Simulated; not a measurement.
Reactions of AlH$_{5}$Si, SMILES `[AlH2][SiH3]`.

Calculated with an electronic-structure code (gas phase, PBE0-D4/def2-TZVP geometries, no zero-point term in ΔE). CBS: MP2 limit from def2 TZ/QZ plus the TZ coupled-cluster correction, frozen cores. This one scheme is used for every species. Functionals use def2-TZVPP. B3LYP here is the variant with VWN-RPA as its local correlation; programs differ in this. def2 core potentials past Kr. For Br, Se, Sn outer-core shells are correlated without core-valence functions, which leaves a few kJ/mol of doubt a bond. Scalar relativity is left out up to krypton. One conformer a species, not always the lowest. Close contacts that the SMILES don't draw, and that count in the energies: H···Al 1.99 Å in `[AlH2][SiH2][SiH]1C[SiH2]1`.

| reaction | CCSD(T)/CBS(def2) (kJ/mol) |
| --- | --- |
| `[AlH2][SiH3]` + `CC(O)O` → `CC(O)[O][AlH2]` + SiH₄ | ? |
| `[AlH2][SiH3]` + `S[SiH2]Cl` → `[SiH3]S[SiH2]Cl` + `[AlH3]` | -57 |
| `[AlH2][SiH3]` + `O[SiH](O)Br` → `O[SiH](Br)O[SiH3]` + `[AlH3]` | -99 |
| `[AlH2][SiH3]` + `CO[SiH](O)O` → `CO[SiH](O)O[SiH3]` + `[AlH3]` | -97 |
| `[AlH2][SiH3]` + `[OH][AlH2]` → `[OH][AlH][AlH2]` + SiH₄ | 0 |
| `[AlH2][SiH3]` + `C[Se]B[SiH3]` → `C[Se][BH][AlH2]` + `[SiH3][SiH3]` | 11 |
| `[AlH2][SiH3]` + `N[SiH3]` → `[AlH2][NH][SiH3]` + SiH₄ | ? |
| `[AlH2][SiH3]` + `O[SiH2][NH][AlH2]` → `[AlH2][NH][SiH2]O[SiH3]` + `[AlH3]` | -99 |
| `[AlH2][SiH3]` + `[OH][SnH2][OH]` → `[OH][SnH2][O][SiH3]` + `[AlH3]` | -98 |
| `[AlH2][SiH3]` + `N[SiH]1C[SiH2]1` → `[AlH2][SiH2][SiH]1C[SiH2]1` + NH₃ | ? |

Task: Fill in the missing values. (Estimate.)

Result: The calculation gave: `[AlH2][SiH3]` + `CC(O)O` → `CC(O)[O][AlH2]` + SiH₄: -133.8 kJ/mol; `[AlH2][SiH3]` + `N[SiH3]` → `[AlH2][NH][SiH3]` + SiH₄: -109.1 kJ/mol; `[AlH2][SiH3]` + `N[SiH]1C[SiH2]1` → `[AlH2][SiH2][SiH]1C[SiH2]1` + NH₃: -3.1 kJ/mol.

Largest T1 diagnostic: 0.014, for `[AlH2][SiH2][SiH]1C[SiH2]1`.

Wall-clock times of runs on species here (4 to 14 atoms): PBE0-D4/def2-TZVPP single point (25 runs), 0.35 to 5.5 s each on 2 to 4 threads, plus one NVIDIA H100 GPU for one of the runs; PBE0-D4/def2-TZVP vibrational analysis (21 runs), 6 s to 3.6 min each on 2 to 4 threads. They ran on various AMD EPYC, Arm Neoverse and Intel Xeon processors (where recorded). Some hosts and some GPUs were shared, and the program was a development build.
